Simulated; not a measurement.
Input for the program:
Input:
```yaml
crystal:
  periodic: [false, false, false]
  atoms:
    - {symbol: Cl, position_ang: [-1.50744142, -1.40047527, 0.05473309]}
    - {symbol: Ge, position_ang: [0.00000000, -0.00000000, -0.00000000]}
    - {symbol: Cl, position_ang: [-0.45992853, 2.00558555, -0.05290265]}
    - {symbol: Cl, position_ang: [1.96736995, -0.60511028, -0.00183045]}
basis:
  gaussian:
    orbitals: STO-3G
hamiltonian:
  xc: cam_b3lyp
total_charge: 1
```

Q: Give the number of basis functions at the level the program with CAM-B3LYP/STO-3G.

A: 45

Q: What is the computed total energy (CAM-B3LYP/STO-3G)?

A: -3418.4529 Eh
